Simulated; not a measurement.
Reaction (formal exchange of groups at the Si–Br bond): `[AlH2][NH][SiH2]Br` + `CCN` → `NC[SiH2][NH][AlH2]` + `CBr`

Computed with an electronic-structure code on PBE0-D4/def2-TZVP structures; ΔE is electronic, products minus reactants. CCSD(T)/CBS is the MP2 limit (def2-TZVPP, def2-QZVPP) plus CCSD(T) − MP2 in def2-TZVPP, frozen cores. For Br outer-core shells are correlated without core-valence functions, which leaves a few kJ/mol of doubt a bond. Scalar relativity is left out up to krypton. One conformer a species, not always the lowest.

`[AlH2][NH][SiH2]Br`:

```xyz
9

Al   -1.045    1.273    0.771
N    -0.486    0.079   -0.440
Si    0.988   -0.783   -0.480
Br    0.752   -2.905    0.185
H    -0.039    1.662    1.923
H    -2.498    1.867    0.585
H    -1.149   -0.183   -1.160
H     1.548   -0.871   -1.848
H     1.929   -0.139    0.463
```

`CCN`:

Cartesian coordinates in Å:
```
C -0.393 -0.551 0.833
C -0.387 0.250 -0.460
N 0.920 0.665 -0.941
H -1.409 -0.826 1.130
H 0.051 0.025 1.651
H 0.185 -1.474 0.723
H -0.999 1.150 -0.338
H -0.866 -0.331 -1.255
H 1.511 -0.143 -1.097
H 1.387 1.233 -0.244
```

`NC[SiH2][NH][AlH2]`:

```xyz
14

N    -2.550    0.632   -0.387
C    -1.192    0.410   -0.870
Si   -0.255   -0.644    0.378
N     1.423   -0.822   -0.008
Al    2.845   -0.096    0.780
H    -3.106    1.146   -1.059
H    -2.545    1.170    0.470
H    -0.618    1.325   -1.090
H    -1.240   -0.155   -1.808
H    -0.328    0.033    1.704
H    -0.923   -1.971    0.471
H     1.611   -1.445   -0.784
H     2.603    0.888    1.994
H     4.274   -0.469    0.209
```

`CBr`:

Cartesian coordinates in Å:
```
C 0.082 -0.142 -0.087
Br -0.774 1.334 0.820
H -0.473 -1.045 0.145
H 1.104 -0.210 0.275
H 0.062 0.063 -1.153
```

| species | CCSD/CBS(def2) energy (Eh) |
| --- | --- |
| `[AlH2][NH][SiH2]Br` | -3162.19822 |
| `CCN` | -134.99430 |
| `NC[SiH2][NH][AlH2]` | -683.97992 |
| `CBr` | -2613.15755 |

**Question.** Work out ΔE.

**Answer.** ΔE = (-683.97992) + (-2613.15755) − (-3162.19822) − (-134.99430) = 0.05505 Eh = +34.5 kcal/mol. CCSD(T)/CBS gives +34.2 kcal/mol.

Largest T1 diagnostic among the species: 0.011.

In def2-TZVPP, CCSD(T) changes the Hartree–Fock value by −2.7 kcal/mol (the triples alone add −0.4 kcal/mol) and MP2 changes it by −1.5 kcal/mol. From PBE to PBE0 (25 % exact exchange), in def2-TZVPP and without D4, ΔE moves by +1.4 kcal/mol.

Wall times of runs on species here (5 to 14 atoms): PBE0-D4/def2-TZVPP single point (4 runs), 1.2 to 4.5 s each; MP2/def2-QZVPP single point (4 runs), 8.5 to 36 s each; PBE0-D4/def2-TZVP relaxation (4 runs), 7.5 s to 3.1 min each; PBE0-D4/def2-TZVP vibrational analysis (3 runs), 26 s to 2.5 min each; CCSD(T)/def2-TZVPP single point (4 runs), 6 s to 16 min each. They ran on 2 to 4 threads of Arm Neoverse V1 (where recorded). Some hosts were shared, so the times are rough. The program was a development build.
